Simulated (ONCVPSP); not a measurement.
strontium ONCV: all-electron and pseudo phase curves

ONCVPSP 4.0.1 input, shortened (lines: element, Z, core and valence counts, functional; n l f; lmax; l rc ep ncon nbas qcut; lloc lpopt rc5 dvloc0; l nproj debl; icmod fcfact rcfact), PBE, scalar-relativistic:

```
  Sr 38.00    6    3        4      upf
    1    0    2.00
    2    0    2.00
    2    1    6.00
    3    0    2.00
    3    1    6.00
    3    2   10.00
    4    0    2.00
    4    1    6.00
    5    0    2.00
    2
    0    2.00    0.00    3    6    6.40
    1    2.25    0.00    3    7    5.80
    2    2.20    0.18    3    8    4.40
    4    5    1.35    4.00
    0    2    0.40
    1    2    2.50
    2    1    2.10
    0    0.00    0.00
```

In the d channel the program set the typed energies aside and used 0.050 Ha.

The phase is arctan(r·R′/R) of the radial function R(r), unwrapped; energies in Ha, scanned from -3 to 5 Ha. A pole is an energy at which the radial function vanishes at the test radius. The pseudo phase is shifted by a multiple of π to meet the all-electron one at the reference energy, and phase errors are pseudo minus all-electron; the curves can meet again beyond the range given. Levels narrower than the energy grid can be missing from the lists of poles.

```tsv
channel	radius (bohr)	reference energy (Ha)	poles, all-electron	poles, pseudo	unbroken range about the reference energy with phases within 0.05 rad	phase error 1 Ha above the reference energy (rad)
s	2.03	-0.13	-1.07, 5.00	-1.07, 4.75	the whole range	-0.001
p	2.29	-0.84	-0.48, 4.03	-0.48, 3.98	the whole range	-0.000
d	2.23	0.05	0.94	0.96	below 2.0	+0.006
```

Phases in the d channel:

| E (Ha) | all-electron | pseudo |
| --- | --- | --- |
| -2.98 | 1.337 | 1.338 |
| -2.76 | 1.324 | 1.325 |
| -2.54 | 1.310 | 1.311 |
| -2.32 | 1.292 | 1.294 |
| -2.10 | 1.272 | 1.273 |
| -1.88 | 1.246 | 1.248 |
| -1.66 | 1.213 | 1.215 |
| -1.44 | 1.170 | 1.172 |
| -1.22 | 1.109 | 1.111 |
| -1.00 | 1.018 | 1.021 |
| -0.78 | 0.867 | 0.871 |
| -0.56 | 0.585 | 0.590 |
| -0.34 | 0.037 | 0.040 |
| -0.12 | -0.651 | -0.651 |
| 0.10 | -1.079 | -1.079 |
| 0.32 | -1.299 | -1.298 |
| 0.54 | -1.427 | -1.425 |
| 0.76 | -1.514 | -1.511 |
| 0.98 | -1.582 | -1.577 |
| 1.20 | -1.641 | -1.633 |
| 1.42 | -1.700 | -1.688 |
| 1.64 | -1.765 | -1.746 |
| 1.86 | -1.847 | -1.815 |
| 2.08 | -1.968 | -1.909 |
| 2.30 | -2.177 | -2.053 |
| 2.52 | -2.605 | -2.310 |
| 2.74 | -3.357 | -2.816 |
| 2.96 | -3.946 | -3.524 |
| 3.18 | -4.227 | -3.998 |
| 3.40 | -4.373 | -4.235 |
| 3.62 | -4.460 | -4.366 |
| 3.84 | -4.519 | -4.448 |
| 4.06 | -4.562 | -4.505 |
| 4.28 | -4.595 | -4.546 |
| 4.50 | -4.622 | -4.578 |
| 4.72 | -4.645 | -4.604 |
| 4.94 | -4.664 | -4.626 |

Cost: the ONCVPSP run behind this took 3.3 s of wall time on one thread (processor not recorded).
